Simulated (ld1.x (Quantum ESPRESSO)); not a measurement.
V: variants of one ultrasoft potential

Base potential:

* Element: V
* Generator: ld1.x (Quantum ESPRESSO) 7.5
* Type: ultrasoft
* Functional: PBE
* Relativity: scalar-relativistic
* Frozen core: [Ne] 3s2
* Valence charge: 11
* Reference configuration: 3p6 3d3 4s1.75 4p0.25
* Partial waves: 4s (bound): rcut 2.40, rcutus 2.85 bohr; 4s channel at 0.7 Ry: rcut 2.40, rcutus 2.85 bohr; 3p (bound): rcut 1.50, rcutus 1.65 bohr; 4p (bound): rcut 1.50, rcutus 1.65 bohr; 3d (bound): rcut 2.25, rcutus 2.40 bohr; 3d channel at 0.1 Ry: rcut 2.25, rcutus 2.40 bohr
* Local potential: all-electron potential smoothed inside 2.20 bohr (lloc = -1)
* Core correction: a·sin(br)/r model core, default radius (core density twice the valence density)
* Augmentation charge: built from norm-conserving waves at rcut, not smoothed further

Cutoffs, loose and tight: the cutoffs (Ry, on a coarse ladder) from which the occupation-weighted sum of valence levels, in a spherical-Bessel basis at the reference potential, stays within 10 and 1 mRy of its value at 400 Ry. They do not see the model core or the augmentation charge, which bear on the density cutoff. Test errors are all-electron minus pseudo excitation energies from the reference, over the configurations 3p6 3d3 4s2 4p0; 3p6 3d3 4s1 4p0; 3p6 3d3 4s0 4p0; 3p6 3d3 4s1.5 4p0; 3p6 3d4 4s1 4p0; 3p6 3d2 4s0 4p0; 3p6 3d2 4s2 4p1. A dash means not determined; rows that change the core or the reference have their own tests. The largest error is taken over the tests solved by every variant that gives reliable tests at all: 3p6 3d3 4s0 4p0; 3p6 3d3 4s1 4p0; 3p6 3d3 4s1.5 4p0; 3p6 3d3 4s2 4p0.

Cutoffs are not given where the Bessel-basis levels miss the radial ones by over 6 mRy, ghosts where they miss by over 20 mRy; a channel whose overlap is not positive is not tested.

The default core radius of the base comes out at 0.50 bohr.

On the changes marked as counting shells twice: ld1.x takes every shell without a wave as core, so the model core holds the marked electrons as well and exchange and correlation see them twice. This cancels in the reference configuration, but the file is broken for other ones, and its errors say nothing about a proper core correction.

```tsv
change	outcome	cutoff, loose	cutoff, tight	bound ghosts	largest test error (meV)
base	generated, misses its reference levels by 0.55 eV	–	–	not determined	+164
waves 3p (bound): rcut 1.50, rcutus 2.28 bohr; 4p (bound): rcut 1.50, rcutus 2.28 bohr	failed: chargeps: negative rho	–	–	–	–
local potential all-electron potential smoothed inside 2.70 bohr (lloc = -1)	generated, misses its reference levels by 0.48 eV	–	–	not determined	+339
local potential all-electron potential smoothed inside 1.18 bohr (lloc = -1)	failed: the pseudo-atom did not reach self-consistency	–	–	–	–
core [Ar], valence charge 5; reference 3d3 4s2 4p0; waves now 4s (bound): rcut 1.60, rcutus 2.25 bohr; 4s channel at 0.7 Ry: rcut 1.60, rcutus 2.25 bohr; 4p (bound): rcut 2.30, rcutus 2.95 bohr; 4p channel at 2.05 Ry: rcut 2.30, rcutus 2.95 bohr; 3d (bound): rcut 1.85, rcutus 2.35 bohr; 3d channel at 0.1 Ry: rcut 1.85, rcutus 2.35 bohr; local potential all-electron potential smoothed inside 2.45 bohr (lloc = -1); core correction none	failed: run_pseudo: Errors in PS-KS equation	–	–	–	–
fully relativistic	generated, misses its reference levels by 0.61 eV	–	–	not determined	+165
augmentation PSQ, radius 1.40 bohr	generated	30 Ry	55 Ry	none	-1.0
core correction a·sin(br)/r model core inside 1.18 bohr	generated, misses its reference levels by 0.54 eV	–	–	not determined	+165
all radii but the core radius scaled by about 0.72 (s 2.06, p 1.20, d 1.74 bohr, rcut 1.74/1.08/1.62); local potential all-electron potential smoothed inside 1.58 bohr (lloc = -1)	failed: run_pseudo: Errors in PS-KS equation	–	–	–	–
type TM semilocal; waves now 4s (bound): rc 2.85 bohr; 3p (bound): rc 1.65 bohr; 3d (bound): rc 2.40 bohr; local potential the d channel (4p counted twice)	generated	50 Ry	90 Ry	none	-153
functional LDA (PZ)	generated, misses its reference levels by 0.59 eV	–	–	not determined	+178
```

Time and hardware: 11 timed runs behind this (4 unconverged or failed) lasted 0.48 to 2.4 s of wall time each (median 1.7 s), on one thread (processor not recorded).
